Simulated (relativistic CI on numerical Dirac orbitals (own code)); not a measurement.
## One change at a time: Ts⁵⁹⁺

Base calculation: Dirac-Coulomb-Breit CI, separate exchange-only KLI orbitals for each configuration, model QED, unscaled Slater integrals.

Configurations in the expansion (outside the closed core [Ar] 3d10): 4s²4p⁶4d¹⁰4f¹², 4s²4p⁶4d⁹4f¹³, 4s²4p⁶4d¹⁰4f¹¹5s, 4s²4p⁶4d⁸4f¹⁴, 4s²4p⁶4d¹⁰4f¹⁰5s², 4s²4p⁵4d¹⁰4f¹³, 4s²4p⁶4d¹⁰4f¹¹5p, 4s²4p⁶4d¹⁰4f¹⁰5s5p, 4s²4p⁶4d⁹4f¹²5s, 4s²4p⁶4d⁹4f¹¹5s², 4s²4p⁶4d¹⁰4f¹¹5d, 4s²4p⁶4d⁸4f¹³5s, 4s²4p⁴4d¹⁰4f¹⁴, 4s²4p⁶4d¹⁰4f¹⁰5s5d, 4s²4p⁶4d¹⁰4f¹⁰5p², 4s4p⁶4d¹⁰4f¹³, 4s²4p⁶4d⁹4f¹²5p, 4s²4p⁵4d⁹4f¹⁴, 4s²4p⁶4d¹⁰4f¹¹5f, 4s²4p⁶4d¹⁰4f¹¹6s, 4s²4p⁶4d¹⁰4f¹¹5g, 4s²4p⁵4d¹⁰4f¹¹5s², 4s²4p⁶4d⁸4f¹³5d, 4s²4p⁵4d¹⁰4f¹²5s, 4s²4p⁶4d¹⁰4f¹¹6d, 4p⁶4d¹⁰4f¹⁴, 4s4p⁶4d⁹4f¹⁴, 4s²4p⁶4d¹⁰4f¹¹7s, 4s²4p⁴4d¹⁰4f¹³5s, 4s²4p⁴4d¹⁰4f¹³5p, 4s4p⁵4d¹⁰4f¹⁴, 4p⁶4d¹⁰4f¹³5s. Levels of other configurations are missing.

Variants: (1) only the first 3 configurations. Shifts of the energy above 4s²4p⁶4d¹⁰4f¹² ³H6, in eV, for the lowest level and the first level of each name with at least 55 % of one term (blank where a level changes its place among those of its configuration and J or its character, or is not in the variant):

```tsv
Level	Base	Δ(1)
4s²4p⁶4d¹⁰4f¹² ³H6	0.000	0.000
4s²4p⁶4d¹⁰4f¹² ³F4	2.192	+0.230
4s²4p⁶4d¹⁰4f¹² ³H5	47.939	-0.022
4s²4p⁶4d¹⁰4f¹² ³F3	51.756	+0.170
4s²4p⁶4d¹⁰4f¹² ³P2	59.675	+0.383
4s²4p⁶4d¹⁰4f¹² ¹I6	61.040	+0.013
4s²4p⁶4d¹⁰4f¹² ³P1	65.070	+0.513
4s²4p⁶4d¹⁰4f¹² ³H4	98.529	+0.047
4s²4p⁶4d¹⁰4f¹¹5s ⁵I°8	491.774	+0.522
4s²4p⁶4d¹⁰4f¹¹5s ³D°3	511.911	+1.469
4s²4p⁶4d¹⁰4f¹¹5s ⁵I°7	540.056	+0.503
4s²4p⁶4d¹⁰4f¹¹5s ³P°0	555.312	+1.569
4s²4p⁶4d¹⁰4f¹¹5s ³I°6	556.727	+0.970
4s²4p⁶4d⁹4f¹³ ³H°6	556.896	+0.342
4s²4p⁶4d¹⁰4f¹¹5s ³L°9	558.279	+0.438
4s²4p⁶4d⁹4f¹³ ³F°4	559.143	+0.851
4s²4p⁶4d¹⁰4f¹¹5s ⁵D°4	559.665	+1.245
4s²4p⁶4d⁹4f¹³ ¹D°2	570.231	+1.275
```

At this charge energies of transitions that change n are usually good to better than 1 %, and those within a shell (Δn = 0) to a few per cent.

Ionisation energy from the two ground configurations alone: base 3771.99 eV.

LS names give the leading component of a level, which can be under half, so a name can repeat, a term be missing and a line seem to break the LS rules.

Time and hardware: of two timed runs behind this, the shorter took 0.25 s of wall time and the longer 12 s, on one thread (processor not recorded).
